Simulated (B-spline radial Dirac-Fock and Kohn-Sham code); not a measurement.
**Form factor and incoherent scattering function of Cm⁸⁹⁺**

System: the Cm⁸⁹⁺ ion in the configuration [He] 2s2 2p3.

The run's input, task.json:

```json
{"items": [{
  "Z": 96,
  "q": 89,
  "cfg": [[1, 0, 2], [2, 0, 2], [2, 1, 3]],
  "A": 247,
  "rrms": 5.8153,
  "do": ["scatter"],
  "s": [0.0, 0.06, 0.07, 0.09, 0.1, 0.12, 0.15, 0.18, 0.21, 0.25, 0.3, 0.35, 0.42, 0.5, 0.6, 0.72, 0.85, 1.02, 1.21, 1.45, 1.72, 2.05, 2.45],
  "pz": [0, 0.1, 0.14, 0.21, 0.3, 0.43, 0.62, 0.89, 1.3, 1.8, 2.7, 3.8, 5.5, 7.9, 11.0, 16.0, 24.0, 34.0, 49.0, 71.0, 100.0],
  "hv_scatter": [1000, 2000, 5000, 8047.8, 50000, 100000, 500000, 1000000]
}]}
```

Run with: `python xray_run.py task.json out`

Level of theory: Dirac-Fock orbitals of the configuration average with a finite nucleus; a radial atomic solver. f₀ is the Fourier transform of the spherical electron density, S the Waller-Hartree incoherent function, and s = sin θ/λ. The electron scattering factor follows from the Mott-Bethe formula f_e = 0.023934 Å⁻¹·(Z − f₀)/s².

```
s (Å⁻¹)     f₀      S  f_e (Å)
      0  7.000  0.000        –
   0.06  7.000  0.001  591.704
   0.07  6.999  0.001  434.722
   0.09  6.999  0.001  262.981
    0.1  6.999  0.002  213.015
   0.12  6.998  0.002  147.928
   0.15  6.997  0.004   94.675
   0.18  6.996  0.005   65.747
   0.21  6.995  0.007   48.305
   0.25  6.993  0.010   34.085
    0.3  6.990  0.014   23.671
   0.35  6.986  0.019   17.392
   0.42  6.980  0.028   12.078
    0.5  6.972  0.039    8.523
    0.6  6.959  0.056    5.920
   0.72  6.941  0.081    4.112
   0.85  6.918  0.112    2.951
   1.02  6.883  0.160    2.050
   1.21  6.836  0.224    1.458
   1.45  6.766  0.318    1.016
   1.72  6.674  0.440    0.723
   2.05  6.544  0.612    0.509
   2.45  6.363  0.849    0.357
```

f₀ starts at the number of electrons, 7. The sum of ⟨r²⟩ over the electrons is 0.01549 bohr². For an ion f_e diverges as s goes to zero, because of the net charge.

Values without a named source are computed, but for edge energies of neutral atoms, which are taken from tables.
